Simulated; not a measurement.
`O[SiH2]C(F)Br` → `F[CH]Br`• + `O[SiH2]`•  (homolysis of the C–Si bond)

Gas-phase electronic energies from the program, PBE0-D4/def2-TZVP geometries. CCSD(T)/CBS adds triple-zeta CCSD(T) − MP2 to the extrapolated MP2 energy (def2 sets, frozen cores). This one scheme is used for every species. Functionals use def2-TZVPP. B3LYP here is the variant with VWN-RPA as its local correlation; programs differ in this. No spin–orbit coupling; open shells (•) take unrestricted orbitals. For Br outer-core shells are correlated without core-valence functions, which leaves a few kJ/mol of doubt a bond. Scalar relativity is left out up to krypton. Each species was taken in one conformer, which may not be the lowest.

```csv
level,ΔE (kJ/mol)
PBE0-D4,344.8
B3LYP-D4,343.7
ωB97M-V,370.7
r2SCAN,329.8
HF/def2-TZVPP,260.9
MP2/def2-TZVPP,373.6
CCSD/def2-TZVPP,352.5
CCSD/CBS(def2),365.0
```

What does CCSD(T)/CBS give? (Estimate.)

The calculation gave: +372.3 kJ/mol. The listed levels differ from it by -27.5, -28.6, -1.6, -42.5, -111.4, 1.3, -19.8, -7.3 kJ/mol.

Largest T1 diagnostic among the species: 0.015.

The D4 term adds +15.9 kJ/mol with B3LYP and +8.6 kJ/mol with PBE0; it sums over pairs of atoms, weighted by their polarisabilities, and B3LYP, whose exchange is more repulsive, gets the larger term. In def2-TZVPP, CCSD(T) changes the Hartree–Fock value by +98.9 kJ/mol (the triples alone add +7.3 kJ/mol) and MP2 changes it by +112.7 kJ/mol; breaking electron pairs costs correlation energy, which Hartree–Fock lacks. From PBE to PBE0 (25 % exact exchange), in def2-TZVPP and without D4, ΔE moves by +6.4 kJ/mol.

CCSD(T)/CBS has its own doubt, a few kJ/mol and more with outer-core shells, so smaller differences from it don't rank the levels.

Wall-clock times of runs on species here (4 to 9 atoms): PBE0-D4/def2-TZVPP single point (3 runs), 1.8 to 3.6 s each on 2 to 4 threads; B97M-V/def2-TZVPP single point (2 runs), 5.5 to 6 s each on 2 threads; PBE0-D4/def2-TZVP relaxation (3 runs), 14 to 37 s each on 2 to 4 threads; PBE0-D4/def2-TZVP vibrational analysis (2 runs), 35 to 41 s each on 2 threads. The processor was Arm Neoverse V1 (where recorded). Some hosts were shared with other jobs. The program was a development build.
